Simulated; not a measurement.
Removal energies from the flerovium ion Fl5+, [Rn] 5f14 6d9, by Delta-SCF beside the eigenvalue of the level emptied. Method: scalar-relativistic Kohn-Sham, PBE, spin-polarised, spherical densities, finite nucleus; Fermi nuclear charge, rms radius of each element as measured or else 0.836 A^(1/3) + 0.57 fm; computed with a radial shooting solver on a logarithmic mesh with Libxc functionals. Open shells are filled with parallel spins first.

[
 {"removed from": "6d", "final configuration": "[Rn] 5f14 6d8", "Delta-SCF (eV)": "76.964", "-eigenvalue (eV)": "69.852"},
 {"removed from": "6p", "final configuration": "[Hg] 5f14 6p5 6d9", "Delta-SCF (eV)": "140.98", "-eigenvalue (eV)": "132.53"},
 {"removed from": "5f", "final configuration": "[Rn] 5f13 6d9", "Delta-SCF (eV)": "166.46", "-eigenvalue (eV)": "154.52"},
 {"removed from": "6s", "final configuration": "[Xe] 4f14 5d10 5f14 6s1 6p6 6d9", "Delta-SCF (eV)": "227.72", "-eigenvalue (eV)": "218.09"}
]

Run times: 5 timed runs behind this took 0.53 to 0.58 s of wall time each (median 0.55 s), on one thread (processor not recorded).
